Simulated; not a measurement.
Consider the formal hydrolysis of a C–C bond: `CC1CB1F` + H₂O → `OC1CB1F` + CH₄.

Isolated molecules relaxed with PBE0-D4/def2-TZVP; ΔE leaves out vibrations. CBS: MP2 limit from def2 TZ/QZ plus the TZ coupled-cluster correction, frozen cores. This one scheme is used for every species. Functionals use def2-TZVPP. B3LYP here is the variant with VWN-RPA as its local correlation; programs differ in this. One conformer a species, not always the lowest.

Is it downhill or uphill in electronic energy at CCSD(T)/CBS, and by how much? (An estimate is asked.)

The program gave: Uphill: ΔE = +0.59 eV.

What do these levels give: PBE-D4, B3LYP-D4, ωB97M-V, MP2/def2-TZVPP, CCSD(T)/def2-TZVPP, SCS-MP2/def2-QZVPP? (Best estimate.)

The calculation gave: PBE-D4 0.46, B3LYP-D4 0.46, ωB97M-V 0.50, MP2/def2-TZVPP 0.62, CCSD(T)/def2-TZVPP 0.55, SCS-MP2/def2-QZVPP 0.60 eV.

Largest T1 diagnostic among the species: 0.012.

In def2-TZVPP, CCSD(T) changes the Hartree–Fock value by +0.08 eV (the triples alone add −0.00 eV) and MP2 changes it by +0.15 eV. The D4 term adds +0.04 eV with B3LYP and +0.02 eV with PBE0; it sums over pairs of atoms, weighted by their polarisabilities, and B3LYP, whose exchange is more repulsive, gets the larger term. From PBE to PBE0 (25 % exact exchange), in def2-TZVPP and without D4, ΔE moves by +0.06 eV.

Wall-clock times of runs on species here (3 to 11 atoms): B97M-V/def2-TZVPP single point (3 runs), 0.55 to 12 s each on 2 threads; CCSD(T)/def2-TZVPP single point (4 runs), 0.3 s to 2.4 min each on 2 to 4 threads. They ran on Arm Neoverse V1 or Arm Neoverse V2 (where recorded). Some hosts were shared with other jobs. The program was a development build.
